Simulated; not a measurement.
Consider the substitution at a C–C bond: `CC(C)(C)Br` + `[OH][SnH2][F]` → `C[O][SnH2][F]` + `CC(C)Br`.

Gas-phase electronic energies from the program, PBE0-D4/def2-TZVP geometries. CCSD(T)/CBS adds triple-zeta CCSD(T) − MP2 to the extrapolated MP2 energy (def2 sets, frozen cores). Functionals use def2-TZVPP. Elements past krypton have def2 core potentials. For Br, Sn outer-core shells are correlated without core-valence functions, which leaves a few kJ/mol of doubt a bond. Scalar relativity is left out up to krypton. Each species was taken in one conformer, which may not be the lowest.

```tsv
level	ΔE (kcal/mol)
PBE0-D4	15.9
r2SCANh-D4	16.3
ωB97X-V	15.5
BLYP	12.0
CCSD(T)/def2-TZVPP	16.9
MP2/def2-QZVPP	19.1
MP2/CBS(def2)	19.3
CCSD/CBS(def2)	16.8
```

Task: What does CCSD(T)/CBS give? (An estimate is asked.)

Result: Computed: +17.3 kcal/mol. The listed levels differ from it by -1.4, -1.0, -1.8, -5.3, -0.4, 1.8, 2.0, -0.5 kcal/mol.

Largest T1 diagnostic among the species: 0.014.

The D4 term adds +1.5 kcal/mol with B3LYP and +0.8 kcal/mol with PBE0; it sums over pairs of atoms, weighted by their polarisabilities, and B3LYP, whose exchange is more repulsive, gets the larger term. From PBE to PBE0 (25 % exact exchange), in def2-TZVPP and without D4, ΔE moves by +0.7 kcal/mol.

B3LYP here is the variant with VWN-RPA as its local correlation; programs differ in this.

CCSD(T)/CBS has its own doubt, a few kJ/mol and more with outer-core shells, so smaller differences from it don't rank the levels.

Wall times of runs on species here (6 to 14 atoms): PBE0-D4/def2-TZVPP single point (4 runs), 1.6 to 4.6 s each on 2 to 4 threads, plus one NVIDIA H100 GPU for one of the runs; PBE0-D4/def2-TZVP vibrational analysis (4 runs), 45 s to 3.6 min each on 2 to 4 threads, plus one NVIDIA H100 GPU for one of the runs. They ran on AMD EPYC 7R13 or Arm Neoverse V1 (where recorded). Some hosts and some GPUs were shared, and the program was a development build.
